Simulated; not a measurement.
Values are calculated unless marked as measured or tabulated.
Neutral bohrium inside a hard spherical wall (all orbitals vanish at R), configuration held at [Rn] 5f14 6d5 7s2 and not refilled when levels cross. Level of theory: scalar-relativistic Kohn-Sham, LDA (Slater exchange, Perdew-Wang correlation), spin-unpolarised, spherical densities, point nucleus (a radial shooting solver on a logarithmic mesh with Libxc functionals). Eigenvalues in eV, with the zero of energy where the potential of the charges vanishes at infinity; a dash marks a level that is unbound or too diffuse for the functional's potential to be trusted. A positive occupied level is held by the wall or, in an anion where self-interaction has pushed it up, behind a barrier. The pressure on the wall is -dE/dV.

R (bohr)  E (hartree)  kinetic (hartree)    e(6p)    e(5f)   e(7s)   e(6d)  e(7p, empty)  e(7d, empty)  pressure (GPa)
free      -41549.1678          53603.648  -43.946  -36.213  -7.560  -4.610        -1.230             -               0
15        -41549.1678          53603.648  -43.946  -36.213  -7.560  -4.610        -1.225         1.409        < 0.0001
12        -41549.1678          53603.648  -43.944  -36.211  -7.558  -4.609        -1.195         2.069        0.000305
8         -41549.1651          53603.675  -43.790  -36.051  -7.440  -4.473        -0.679         5.003           0.130
7         -41549.1577          53603.738  -43.509  -35.759  -7.212  -4.225        -0.058         7.085           0.644
6         -41549.1292          53603.942  -42.768  -34.983  -6.570  -3.567         1.369        10.887            3.37
4         -41548.5505          53606.906  -36.473  -28.120   0.883   2.661        14.687        36.197             132
3         -41546.1842          53617.255  -25.275  -15.344  21.840  16.477        47.804        85.295            1340
2.5       -41541.5838          53636.639  -11.441   -0.142  54.577  35.475        94.547        146.49            5710

Timing: 9 timed runs behind this needed 0.26 to 0.3 s of wall time each (median 0.28 s), on one thread (processor not recorded).
